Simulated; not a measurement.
Species: Po36+. Configuration: [Kr] 4d10 4f2. Calculated with a radial shooting solver on a logarithmic mesh with Libxc functionals: scalar-relativistic Kohn-Sham, PBEsol, spin-polarised, spherical densities, finite nucleus; open shells are filled with parallel spins first (spin-orbit coupling, left out, can overturn this in heavy ions); Fermi nuclear charge, rms radius 5.5628 fm.

Unscreened Slater integrals over Kohn-Sham orbitals (eV). They are taken over the spin-up orbitals.

F0(4f,4f): 70.427
F2(4f,4f): 37.579
F4(4f,4f): 24.596
F6(4f,4f): 18.020
F0(4f,4d): 67.382
F2(4f,4d): 33.701
F4(4f,4d): 21.923
G1(4f,4d): 34.912
G3(4f,4d): 24.015
G5(4f,4d): 17.626
F0(4f,4p): 67.671
F2(4f,4p): 34.304
G2(4f,4p): 27.497
G4(4f,4p): 20.127
F0(4f,4s): 69.464
G3(4f,4s): 24.740
F0(4d,4d): 65.793
F2(4d,4d): 33.582
F4(4d,4d): 22.832
F0(4d,4p): 65.979
F2(4d,4p): 33.878
G1(4d,4p): 42.306
G3(4d,4p): 27.028
F0(4d,4s): 67.476
G2(4d,4s): 33.741
F0(4p,4p): 66.332
F2(4p,4p): 34.611
F0(4p,4s): 67.817
G1(4p,4s): 45.730
F0(4s,4s): 69.467

Derived for the open shells (J is the average intra-shell exchange parameter used in DFT+U). 4f: F4/F2 = 0.655, F6/F2 = 0.480, J = (286 F2 + 195 F4 + 250 F6)/6435 = 3.116 eV.

Time and hardware: the run behind this took 0.2 s of wall time on one thread (processor not recorded).
